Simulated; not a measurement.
Pa VI, configuration [Hg] 6p5 6d1 (not the ground configuration).

All-electron calculation, scalar-relativistic Kohn-Sham, BLYP, spin-polarised, spherical densities, point nucleus; open shells are filled with parallel spins first (spin-orbit coupling, left out, can overturn this in heavy ions). Program: a radial shooting solver on a logarithmic mesh with Libxc functionals.

Energy parts (eV):
total: -740206.30
kinetic: 867807.80
electron-nucleus: -1866448.19
Hartree: 271002.44
exchange-correlation: -12568.35

Orbitals (lengths in bohr, moments of r in powers of bohr):
[
 {"orbital": "1s up", "occ.": "1", "eigenvalue (eV)": "-113122.4", "<r>": "0.01386"},
 {"orbital": "1s down", "occ.": "1", "eigenvalue (eV)": "-113122.3", "<r>": "0.01386"},
 {"orbital": "2s up", "occ.": "1", "eigenvalue (eV)": "-21109.90", "<r>": "0.05821"},
 {"orbital": "2s down", "occ.": "1", "eigenvalue (eV)": "-21109.84", "<r>": "0.05821"},
 {"orbital": "2p up", "occ.": "3", "eigenvalue (eV)": "-17601.28", "<r>": "0.05412"},
 {"orbital": "2p down", "occ.": "3", "eigenvalue (eV)": "-17601.22", "<r>": "0.05412"},
 {"orbital": "3s up", "occ.": "1", "eigenvalue (eV)": "-5353.117", "<r>": "0.1502"},
 {"orbital": "3s down", "occ.": "1", "eigenvalue (eV)": "-5353.074", "<r>": "0.1502"},
 {"orbital": "3p up", "occ.": "3", "eigenvalue (eV)": "-4376.968", "<r>": "0.1543"},
 {"orbital": "3p down", "occ.": "3", "eigenvalue (eV)": "-4376.920", "<r>": "0.1543"},
 {"orbital": "3d up", "occ.": "5", "eigenvalue (eV)": "-3518.602", "<r>": "0.1403"},
 {"orbital": "3d down", "occ.": "5", "eigenvalue (eV)": "-3518.547", "<r>": "0.1403"},
 {"orbital": "4s up", "occ.": "1", "eigenvalue (eV)": "-1397.215", "<r>": "0.3258"},
 {"orbital": "4s down", "occ.": "1", "eigenvalue (eV)": "-1397.138", "<r>": "0.3258"},
 {"orbital": "4p up", "occ.": "3", "eigenvalue (eV)": "-1078.352", "<r>": "0.3506"},
 {"orbital": "4p down", "occ.": "3", "eigenvalue (eV)": "-1078.275", "<r>": "0.3506"},
 {"orbital": "4d up", "occ.": "5", "eigenvalue (eV)": "-753.5156", "<r>": "0.3642"},
 {"orbital": "4d down", "occ.": "5", "eigenvalue (eV)": "-753.4290", "<r>": "0.3642"},
 {"orbital": "4f up", "occ.": "7", "eigenvalue (eV)": "-407.4796", "<r>": "0.3621"},
 {"orbital": "4f down", "occ.": "7", "eigenvalue (eV)": "-407.3882", "<r>": "0.3621"},
 {"orbital": "5s up", "occ.": "1", "eigenvalue (eV)": "-352.7147", "<r>": "0.6805"},
 {"orbital": "5s down", "occ.": "1", "eigenvalue (eV)": "-352.5001", "<r>": "0.6805"},
 {"orbital": "5p up", "occ.": "3", "eigenvalue (eV)": "-254.5176", "<r>": "0.7652"},
 {"orbital": "5p down", "occ.": "3", "eigenvalue (eV)": "-254.3127", "<r>": "0.7650"},
 {"orbital": "5d up", "occ.": "5", "eigenvalue (eV)": "-149.9014", "<r>": "0.8970"},
 {"orbital": "5d down", "occ.": "5", "eigenvalue (eV)": "-149.6363", "<r>": "0.8956"},
 {"orbital": "5f up", "occ.": "0", "eigenvalue (eV)": "-55.1843", "<r>": "1.304"},
 {"orbital": "5f down", "occ.": "0", "eigenvalue (eV)": "-54.4265", "<r>": "1.291"},
 {"orbital": "6s up", "occ.": "1", "eigenvalue (eV)": "-98.0700", "<r>": "1.447"},
 {"orbital": "6s down", "occ.": "1", "eigenvalue (eV)": "-96.9735", "<r>": "1.441"},
 {"orbital": "6p up", "occ.": "3", "eigenvalue (eV)": "-71.9540", "<r>": "1.705"},
 {"orbital": "6p down", "occ.": "2", "eigenvalue (eV)": "-70.5753", "<r>": "1.702"},
 {"orbital": "6d up", "occ.": "1", "eigenvalue (eV)": "-44.9635", "<r>": "2.207"},
 {"orbital": "6d down", "occ.": "0", "eigenvalue (eV)": "-43.6558", "<r>": "2.232"},
 {"orbital": "7s up", "occ.": "0", "eigenvalue (eV)": "-40.2692", "<r>": "2.872"},
 {"orbital": "7s down", "occ.": "0", "eigenvalue (eV)": "-39.6071", "<r>": "2.908"}
]

The highest occupied level is 6d up at -44.963 eV. The configuration is held as typed, so some empty levels lie below it. The density falls to 0.001 e/bohr^3 at r = 3.53 bohr.

Cost: the run behind this took 0.37 s (wall time) on one thread (processor not recorded).
